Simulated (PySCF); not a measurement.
## Dipole response of Cf⁶³⁺ (californium, charge +63)

[Ar] 3d10 4s2 4p5, 2P determinant. Computed with PySCF 2.14 in an uncontracted even-tempered set (17 s from 10 bohr⁻², ratio 2.5; 11 p from 13 bohr⁻², ratio 2.5; 8 d from 23 bohr⁻², ratio 2.5; 4 f from 65 bohr⁻², ratio 2.7; 4 g from 97 bohr⁻², ratio 2.7), with no relativity, point nucleus. Coupled (time-dependent) response in atomic units; α is the mean over directions.

| method | mean α (bohr³) | α xx, yy, zz | C₆ (like pair) | S(−4) |
| --- | --- | --- | --- | --- |
| UHF | 0.01502 | 0.01960, 0.01273, 0.01273 | 0.001948 | 0.0001868 |
| PBE0 | 0.01501 | 0.01947, 0.01278, 0.01278 | 0.001936 | 0.0001961 |

S(−4) is the Cauchy moment in α(ω) = α(0) + S(−4) ω² + …

Spin-orbit coupling is absent.

α(iu) at PBE0:

```tsv
u (hartree)	α(iu) (bohr³)
0	0.01501
1.00	0.01482
2.00	0.01430
4.00	0.01270
6.00	0.01092
8.00	0.009258
10.0	0.007826
15.0	0.005291
20.0	0.003829
30.0	0.002422
50.0	0.001482
```

A single London oscillator, α(iu) = α/(1 + u²/ω²), gives C₆ = (3/4) ω α². Matching the computed C₆ needs ω = 4 × 0.001936 / (3 × 0.01501²) = 11.5 hartree.

For an ion, C₆ is the dispersion term alone; charge-induced terms of lower order in 1/R come first.

The components differ because the open shell of this determinant is not spherical; for a pure term their mean is the scalar polarisability.

A non-relativistic calculation at this Z misses sizeable relativistic shifts. Spin-orbit coupling, absent here, splits the open shell strongly.
